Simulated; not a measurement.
The same β-hydride elimination along the group B, Ga, In.

Isolated molecules relaxed with PBE0-D4/def2-TZVP; ΔE leaves out vibrations. CCSD(T)/CBS is the MP2 limit (def2-TZVPP, def2-QZVPP) plus CCSD(T) − MP2 in def2-TZVPP, frozen cores. This one scheme is used for every species. Functionals use def2-TZVPP. def2 core potentials past Kr. For Ga, In outer-core shells are correlated without core-valence functions, which leaves a few kJ/mol of doubt a bond. Scalar relativity is left out up to krypton. Each species was taken in one conformer, which may not be the lowest.

| reaction | CCSD(T)/CBS(def2) (kJ/mol) |
| --- | --- |
| `COB(C)S` → `CBS` + `C=O` | ? |
| `C[O][Ga]([CH3])[SH]` → `[CH3][GaH][SH]` + `C=O` | 169 |
| `C[O][In]([CH3])[SH]` → `[CH3][InH][SH]` + `C=O` | 141 |

(1) Fill in the missing values. (An estimate is asked.)

Largest T1 diagnostic: 0.015, for `C=O`.

## Answers

(1) The program gave: `COB(C)S` → `CBS` + `C=O`: +233.2 kJ/mol.

Wall-clock times of runs on species here: CCSD(T)/def2-QZVPP single point (2 runs), 7 s to 5.4 min each. They ran on 2 threads (processor not recorded), plus one NVIDIA H100 GPU for one of the runs. Some shared GPUs; development build.
